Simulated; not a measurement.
Reactions of GeH$_{2}$S, SMILES `[SH][GeH]`.

Program: an electronic-structure code. Geometries: PBE0-D4/def2-TZVP. ΔE: electronic, gas phase. CCSD(T)/CBS is the MP2 limit (def2-TZVPP, def2-QZVPP) plus CCSD(T) − MP2 in def2-TZVPP, frozen cores. This one scheme is used for every species, atoms too. No spin–orbit coupling; open shells (•) take unrestricted orbitals. Spin–orbit coupling would lower the free atoms: a little for S; clearly for Ge. Bonds to Ge are less sure, by a few kJ/mol each and by 10 to 20 or more in all where they break to atoms, as the def2 sets lack core-valence functions. Scalar relativity is left out up to krypton. Each species was taken in one conformer, which may not be the lowest.

(1) Order these by ΔE at CCSD(T)/CBS, lowest first. (Estimate.)
A. `[SH][GeH]` + `C[SiH2][GeH2][F]` → `[F][Ge][SH]` + `C[SiH2][GeH3]`
B. `[SH][GeH]` → Ge• + 2 H• + S•
C. `[SH][GeH]` + `CS[SiH3]` → `C[S][GeH]` + `[SiH3]S`
D. `[SH][GeH]` + CH₃OH → `C[O][GeH]` + H₂S
E. `[SH][GeH]` + H₂ → `[GeH2]` + H₂S
F. `[SH][GeH]` + NH₃ → `[NH2][GeH]` + H₂S
G. `[SH][GeH]` + H–F → `[F][GeH]` + H₂S

Largest T1 diagnostic: 0.016, for `C[O][GeH]`.

## Answers

(1) A (-16.5 kcal/mol), C (-3.4 kcal/mol), G (+2.7 kcal/mol), D (+4.7 kcal/mol), F (+7.0 kcal/mol), E (+23.2 kcal/mol), B (+240.9 kcal/mol).

Wall-clock times of runs on species here (2 to 11 atoms): PBE0-D4/def2-TZVPP single point (16 runs), 0.05 to 2.8 s each; PBE0-D4/def2-TZVP vibrational analysis (16 runs), 0.15 s to 2.4 min each. They ran on 2 to 4 threads of various AMD EPYC and Arm Neoverse processors (where recorded). Some hosts were shared with other jobs. The program was a development build.
